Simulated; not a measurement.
A set of 12 reactions (ligand exchange), with CCSD(T)/CBS values in kJ/mol:

```
                                                                      reaction      ΔE
                          `[F][Ge][Br]` + `O[SiH3]` → `[F][Ge][O][SiH3]` + HBr    17.5
                 `N[SiH](F)/N=C/O` + `N[SiH2]N` → `N[SiH2]N[SiH](N)F` + `N=CO`   -16.9
`[SiH3][CH2][GaH][Cl]` + `[OH][Mg][F]` → `[F][Mg][O][SiH3]` + `[CH3][GaH][Cl]`  -113.0
                                         `N[Si]O` + `CNC` → `CN(C)[Si]N` + H₂O    26.5
                                 `C[Se][AsH2]` + CH₃OH → `CO[AsH2]` + `C[SeH]`    59.7
                                 `CC#C[SiH2]C` + `CCO` → `CCO[SiH2]C` + `C#CC`   -51.9
                                         `CBC` + `CC(=O)O` → `CBOC(C)=O` + CH₄  -113.9
                   `[SiH3][GeH3]` + `OC#C[SiH3]` → `[SiH3]C#C[O][GeH3]` + SiH₄   -24.5
       `F[SiH2][CH2][AlH2]` + `CN[SiH3]` → `CN([SiH3])[SiH2]F` + `[CH3][AlH2]`   -59.2
                            `[NH2][Mg][Br]` + `CNC` → `C[N](C)[Mg][NH2]` + HBr   166.1
                                               `CNBS` + `BS` → `BSBS` + CH₃NH₂    67.5
                            `C[N](C)[Mg][NH2]` + HCl → `[NH2][Mg][Cl]` + `CNC`  -156.8
```

Isolated molecules relaxed with PBE0-D4/def2-TZVP; ΔE leaves out vibrations. CCSD(T)/CBS adds triple-zeta CCSD(T) − MP2 to the extrapolated MP2 energy (def2 sets, frozen cores). This one scheme is used for every species. Functionals use def2-TZVPP. B3LYP here is the variant with VWN-RPA as its local correlation; programs differ in this. For As, Br, Ga, Ge, Mg, Se outer-core shells are correlated without core-valence functions, which leaves a few kJ/mol of doubt a bond. Scalar relativity is left out up to krypton. One conformer a species, not always the lowest.

Give the mean, mean absolute and largest difference (level minus CCSD(T)/CBS, kJ/mol) for: r2SCAN-D4, ωB97M-V, PBE0, B3LYP, HF/def2-TZVPP, MP2/def2-TZVPP, SCS-MP2/def2-TZVPP, CCSD/def2-TZVPP, CCSD(T)/def2-TZVPP, MP2/def2-QZVPP, SCS-MP2/def2-QZVPP, HF/CBS(def2), MP2/CBS(def2), CCSD/CBS(def2). (Estimate.)

Computed: 
| level | mean | mean absolute | largest |
| --- | --- | --- | --- |
| r2SCAN-D4 | 2.2 | 3.5 | -7.0 |
| ωB97M-V | 1.0 | 3.5 | 8.0 |
| PBE0 | 6.4 | 7.9 | 13.3 |
| B3LYP | 2.6 | 6.4 | 16.6 |
| HF/def2-TZVPP | -1.0 | 15.5 | 37.8 |
| MP2/def2-TZVPP | -1.9 | 2.8 | -11.7 |
| SCS-MP2/def2-TZVPP | -3.0 | 4.2 | -16.6 |
| CCSD/def2-TZVPP | -1.1 | 3.1 | -6.9 |
| CCSD(T)/def2-TZVPP | -1.5 | 2.9 | -6.8 |
| MP2/def2-QZVPP | -1.3 | 2.2 | -9.2 |
| SCS-MP2/def2-QZVPP | -2.5 | 3.3 | -14.4 |
| HF/CBS(def2) | -1.9 | 15.9 | 37.0 |
| MP2/CBS(def2) | -0.4 | 2.3 | -6.5 |
| CCSD/CBS(def2) | 0.4 | 2.0 | 4.7 |

The largest T1 diagnostic in the set is 0.015, for `BSBS` (customary mark 0.02).

CCSD(T)/CBS is a level of theory with its own doubt, and the functionals carry their triple-zeta basis error, so these figures describe this set and don't rank the functionals.

Wall-clock times of runs on species here (2 to 15 atoms): PBE0-D4/def2-TZVPP single point (44 runs), 0.2 to 6.5 s each on 2 to 4 threads, plus one NVIDIA H100 GPU for 2 of the runs; B97M-V/def2-TZVPP single point (38 runs), 0.55 to 13 s each on 2 to 4 threads; wB97M-V/def2-TZVPP single point (44 runs), 0.55 to 18 s each on 2 to 4 threads, plus one NVIDIA H100 GPU for 2 of the runs; MP2/def2-QZVPP single point (31 runs), 3.5 to 35 s each on 2 to 4 threads, plus one NVIDIA H100 GPU for 2 of the runs; PBE0-D4/def2-TZVP relaxation (44 runs), 0.65 to 70 s each on 2 to 4 threads, plus one NVIDIA H100 GPU for 2 of the runs; PBE0-D4/def2-TZVP vibrational analysis (38 runs), 0.8 s to 3.4 min each on 2 to 4 threads. They ran on various AMD EPYC, Arm Neoverse and Intel Xeon processors (where recorded). Some hosts and some GPUs were shared with other jobs. The program was a development build.
